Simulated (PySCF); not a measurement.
# Molecular orbitals of CmSi

PBE at R = 2.739 Å; PySCF, spin-free X2C with a Gaussian nucleus, basis sets Cm ANO-RCC-VDZP, Si ANO-RCC-VDZP. State: 2S+1 = 11, about 7.1 electrons in the 5f shell (Mulliken). Only the outer orbitals are listed, counted within each symmetry.

```
spin  orbital  occ.  ε (eV)  on Cm (%)            main shells (%)
   α      21σ     1   -5.13         61           60 Cm s, 33 Si p
   α      12π     1   -4.41         32           67 Si p, 28 Cm d
   α      12π     1   -4.41         32           67 Si p, 28 Cm d
   α      22σ     1   -3.74         71  43 Cm d, 27 Si p, 26 Cm s
   α       6δ     0   -2.60         99                   100 Cm d
   α       6δ     0   -2.60         99                   100 Cm d
   α      13π     0   -1.87         83  60 Cm d, 23 Cm p, 16 Si p
   β      20σ     1   -4.10         62   50 Cm s, 33 Si p, 9 Cm f
   β       2φ     0   -3.75        100                   100 Cm f
   β       2φ     0   -3.75        100                   100 Cm f
   β       5δ     0   -3.59        100                   100 Cm f
```

Question: Which are the highest filled and the lowest empty level, where do they sit, and how wide is the gap?

Answer: Highest filled α 22σ at -3.74 eV (in %: 43 Cm d, 27 Si p, 26 Cm s); lowest empty β 2φ at -3.75 eV (in %: 100 Cm f); the gap at PBE is -0.01 eV.

- bond order (Mayer): 1.93
- ⟨S²⟩: 30.010
- charge on Cm (Mulliken, basis-dependent): 0.21
- charge on Cm (Löwdin, basis-dependent): 0.12
- dipole moment (positive dipole means Cm(−)Si(+)): -3.95 D
- polarisability along the bond: 196.1 bohr³
- polarisability across the bond: 103.9 bohr³

Spin–orbit coupling is left out, which matters for elements this heavy, above all for dissociation energies. The state is the lowest single determinant that the PBE0 search found; with open d or f shells the true ground state can be another one.
